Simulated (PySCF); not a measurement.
Mean polarisability (bohr³) of eight silicon and germanium compounds: PBE beside M06-2X, computed with PySCF for isolated molecules in the bases named; differences from unrounded values. The eight are the first of their class met in an unordered collection, after screening for sound electronic states; none was chosen by its value. Each molecule has one DFT geometry for both levels.

```json
[
 {"molecule": "F₄H₂SSi₂, SMILES [SiH2](F)S[Si](F)(F)F", "basis": "def2-TZVP", "M06-2X": "61.7", "PBE": "65.9", "difference": "4.2"},
 {"molecule": "CH8N2Si3, SMILES N[Si@@H]1N=C([SiH3])[SiH2]1", "basis": "def2-TZVP", "M06-2X": "106.7", "PBE": "113.7", "difference": "7.0"},
 {"molecule": "CH6ClGeN, SMILES [CH3][Ge@H]([NH2])[Cl]", "basis": "def2-TZVP", "M06-2X": "60.0", "PBE": "63.3", "difference": "3.2"},
 {"molecule": "Si(H)(F)(Br)(OMe) (CH4BrFOSi), SMILES CO[SiH](F)Br", "basis": "def2-TZVP", "M06-2X": "56.7", "PBE": "60.1", "difference": "3.4"},
 {"molecule": "C₃H₅NSi₂, SMILES C#CC1=N[SiH2][SiH2]1", "basis": "def2-TZVP", "M06-2X": "94.5", "PBE": "100.3", "difference": "5.8"},
 {"molecule": "C₂H₂O₃Si, SMILES O=C1OC(=O)[SiH2]1", "basis": "def2-TZVP", "M06-2X": "54.2", "PBE": "57.8", "difference": "3.6"},
 {"molecule": "CH₈N₂Si₂, SMILES N[Si@H]1NC[SiH2]1", "basis": "def2-TZVP", "M06-2X": "79.7", "PBE": "84.3", "difference": "4.7"},
 {"molecule": "C4H10OSi, SMILES C=C[C@H]([SiH3])CO", "basis": "def2-TZVP", "M06-2X": "80.1", "PBE": "84.2", "difference": "4.2"}
]
```

PBE lies below M06-2X in 0 and above it in 8 of the eight; the mean signed difference is 4.5 and the largest 7.0 bohr³.
